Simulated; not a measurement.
Problem. Excited configurations of No: one electron is placed in a higher orbital outside [Rn] 5f14 7s1. The ground configuration is [Rn] 5f14 7s2. Calculated with a radial shooting solver on a logarithmic mesh with Libxc functionals: scalar-relativistic Kohn-Sham, LDA (Slater exchange, Perdew-Wang correlation), spin-polarised, spherical densities, point nucleus; open shells are filled with parallel spins first (spin-orbit coupling, left out, can overturn this in heavy ions). Excitation = E - E(ground); binding = E(ion) - E, where the ion is the core of charge +1; n* = 1/sqrt(2 binding) in atomic units, and the quantum defect is n - n*.

outer orbital  excitation (eV)  binding (eV)     n*  quantum defect  eigenvalue (eV)  <r> (bohr)
6d                       3.486         3.492  1.974           4.026           -0.936       4.173
6f                       6.031         0.947  3.790           2.210           -0.460       16.63
7p                       3.280         3.698  1.918           5.082           -1.935       5.551
7d                       5.502         1.476  3.037           3.963           -0.767       11.85

Estimate the row for 7f.

Solution. excitation (eV) 6.323; binding (eV) 0.655; n* 4.558; quantum defect 2.442; eigenvalue (eV) -0.383; <r> (bohr) 28.32. The Delta-SCF ionisation energy is 6.978 eV (NIST Atomic Spectra Database: 6.626 eV, measured). Self-interaction in the functional shifts the binding energies and quantum defects, so they are the method's values and not measured ones.

Cost: 7 timed runs behind this took 0.42 to 0.48 s of wall time each (median 0.45 s), on one thread (processor not recorded).
